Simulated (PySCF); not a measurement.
Isomers of C7H15PSi, one GFN2-xTB conformer each. Single-point energies are computed at PBE0/pcSseg-1 (PySCF, gas phase, no added dispersion term), electronic only.

Problem. Rank them by PBE0/pcSseg-1 energy, lowest first (kJ/mol).
A. `[CH:1]#[C:2][CH2:3][P:4]([SiH3:5])[C:6]([CH3:7])([CH3:8])[CH3:9]` with C2–C3–P4–Si5 -59°
B. `[CH3:1][C:2]1=[CH:3][P:4]1[CH2:5][Si:6]([CH3:7])([CH3:8])[CH3:9]` with C3–P4–C5–Si6 89°
C. `[CH2:1]=[CH:2]/[P:3]=[C:4](/[SiH3:5])[C:6]([CH3:7])([CH3:8])[CH3:9]` with C1–C2–P3–C4 100°
D. `[CH2:1]=[CH:2][C@@H:3]1[CH2:4][CH2:5][C@@H:6]([SiH2:7][PH2:8])[CH2:9]1` with C1–C2–C3–C4 -10°, C5–C6–Si7–P8 -48°, C6–Si7–P8–H -74° and -167°, C2–C3–C4–C5 -165°, C3–C4–C5–C6 29°, C4–C5–C6–Si7 -127°, C5–C6–C9–C3 -21°
E. `[CH3:1][C:2]#[C:3][Si:4]([PH2:5])([CH2:6][CH3:7])[CH2:8][CH3:9]` with C3–Si4–P5–H 47° and -45°, C3–Si4–C6–C7 -65°, C3–Si4–C8–C9 67°
F. `CC#CP(C)[Si](C)(C)C`
G. `[CH:1]#[C:2][P:3]([CH2:4][SiH3:5])[C:6]([CH3:7])([CH3:8])[CH3:9]` with C2–P3–C4–Si5 -79°
H. `[SiH3:1]/[CH:2]=[P:3]\[CH:4]1[CH2:5][CH2:6][CH2:7][CH2:8][CH2:9]1` with C2–P3–C4–C5 -148°, P3–C4–C5–C6 -179°, C4–C5–C6–C7 58°, C5–C6–C7–C8 -57°, C6–C7–C8–C9 57°
I. `[CH2:1]1[CH2:2][P:3]([CH:4]2[CH2:5][CH2:6]2)[CH2:7][CH2:8][SiH2:9]1` with C2–P3–C4–C5 -164°, Si9–C1–C2–P3 64°, C1–C2–P3–C4 -170°, P3–C4–C5–C6 108°, C2–P3–C7–C8 71°
J. `[CH3:1][C:2]#[C:3][C@@H:4]([CH2:5][CH3:6])[Si@@H:7]([CH3:8])[PH2:9]` with C3–C4–C5–C6 -61°, C3–C4–Si7–C8 176°, C4–Si7–P9–H 54° and 147°

Solution. F (0.0), I (8.2), H (25.9), D (26.3), B (26.5), E (30.7), J (77.1), C (144.7), G (156.7), A (165.1).

As drawn, the lowest has an Si–C bond, which the highest lacks. Neighbours about 10 kJ/mol apart or less (CC#CP(C)[Si](C)(C)C and C1CP(C2CC2)CC[SiH2]1; [SiH3]/C=P\C1CCCCC1 and C=C[C@@H]1CC[C@@H]([SiH2]P)C1; C=C[C@@H]1CC[C@@H]([SiH2]P)C1 and CC1=CP1C[Si](C)(C)C; CC1=CP1C[Si](C)(C)C and CC#C[Si](P)(CC)CC; others) can change places with a better method, another conformer or zero-point energy. GFN2-xTB itself gives, in the same order: 161.2, 27.5, 0.0, 10.8, 221.8, 146.3, 122.5, 141.3, 148.1, 124.0. GFN2-xTB puts [SiH3]/C=P\C1CCCCC1 lowest instead; measured from each level's own lowest isomer, the values differ by up to 195.3 kJ/mol (CC1=CP1C[Si](C)(C)C: 221.8 against 26.5).

Problem. Which frontier levels, dipoles and rotational constants go with these structures?

Solution. 
| SMILES | HOMO (eV, PBE0/pcSseg-1) | LUMO (eV) | dipole (D) | A, B, C (MHz) |
| --- | --- | --- | --- | --- |
| CC#CP(C)[Si](C)(C)C | -6.14 | 0.30 | 1.67 | 1499, 721.5, 615.8 |
| C1CP(C2CC2)CC[SiH2]1 | -6.63 | 0.81 | 1.05 | 2685, 680.8, 584.3 |
| [SiH3]/C=P\C1CCCCC1 | -7.14 | -1.85 | 1.20 | 1920, 662.0, 580.2 |
| C=C[C@@H]1CC[C@@H]([SiH2]P)C1 | -7.35 | 0.36 | 1.02 | 3233, 496.9, 460.3 |
| CC1=CP1C[Si](C)(C)C | -6.29 | 0.10 | 1.73 | 2138, 581.1, 574.4 |
| CC#C[Si](P)(CC)CC | -6.99 | 0.26 | 2.17 | 1026, 781.7, 623.1 |
| CC#C[C@@H](CC)[Si@@H](C)P | -6.88 | 0.65 | 0.94 | 1227, 735.3, 581.1 |
| C=C/P=C(/[SiH3])C(C)(C)C | -7.03 | -1.74 | 2.05 | 1443, 950.4, 684.4 |
| C#CP(C[SiH3])C(C)(C)C | -6.66 | 0.01 | 1.62 | 1655, 791.9, 639.1 |
| C#CCP([SiH3])C(C)(C)C | -6.63 | 0.31 | 1.76 | 1734, 809.7, 660.1 |

Timing: 10 timed runs behind this (PBE0/pcSseg-1 NMR shielding; inputs of 24 atoms) took 44 s to 3.5 min of wall time each (median 95 s), on one thread of various AMD EPYC, Arm Neoverse and Intel Xeon processors (where recorded). Some hosts were shared, so the times are rough.
